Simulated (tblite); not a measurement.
Compound: C2H11NSSi3.
Structure used (GFN2-xTB), in Å, numbered top down from 1:
```
atom  x, y, z in Å
N1    -2.4806   -0.9901    1.4938
C2    -2.5216    0.0295    0.7737
C3    -2.4137    0.1312   -0.7199
S4    -1.7345   -1.3621   -1.5209
Si5    0.3040   -1.3484   -0.7965
Si6    1.1782    0.7997   -0.6766
Si7    3.4654    0.8889   -0.3527
H8    -2.3584   -1.8643    0.9784
H9    -2.6685    0.9836    1.2757
H10   -1.8092    0.9926   -1.0076
H11   -3.4152    0.2583   -1.1375
H12    0.2827   -2.0497    0.4883
H13    0.9143   -2.2440   -1.7730
H14    0.7768    1.5540   -1.8794
H15    0.4723    1.5211    0.3997
H16    4.0404   -0.4589   -0.3367
H17    4.1503    1.6406   -1.4041
H18    3.8086    1.5243    0.9188
```

All values are computed: GFN2-xTB (tblite) harmonic vibrations without scaling, gas phase. This tight-binding method is rough: wavenumbers can miss measured ones by several per cent, in bad cases by 10 to 20. Modes of hydrogen on silicon can be 10 to 20 % off. One conformer, not necessarily the lowest. The optimisation stopped once no atom felt more than 0.01 eV/Å.

Lowest wavenumbers of the output (negative numbers stand for imaginary wavenumbers):
```
mode    cm-1
  1     -23.0
  2       9.2
  3      35.9
  4      73.8
  5      79.1
  6     106.7
  7     130.4
  8     183.1
  9     228.4
 10     314.1
 11     377.9
 12     387.8
 13     451.3
 14     456.5
 15     480.1
```

Q: Is this structure a minimum?

A: Not by this Hessian. 1 mode is imaginary beyond 20i (23i cm⁻¹), so at this level the point lies at or near a first-order saddle. The curvature is small, so loose convergence or finite differences may be the whole cause.

Q: Which atoms move in the imaginary mode?

A: 23i: H18 (Si–H hydrogen) 33 %, H17 (Si–H hydrogen) 33 %, H16 (Si–H hydrogen) 31 %. These are shares of the mass-weighted motion.

Q: What is the remedy?

A: Step along that mode in both directions, optimise again with tighter thresholds and repeat the frequencies. The zero-point energy of this point (72.8 kcal/mol) counts the 47 real modes alone, and thermal corrections from it aren't those of a minimum.

Cost: the GFN2-xTB harmonic vibrations run behind this (18 atoms in its input) took 1.6 s of wall time on one thread of Arm Neoverse N1, with a peak memory of 0.18 GiB. The host was shared with other jobs, which can slow a run.
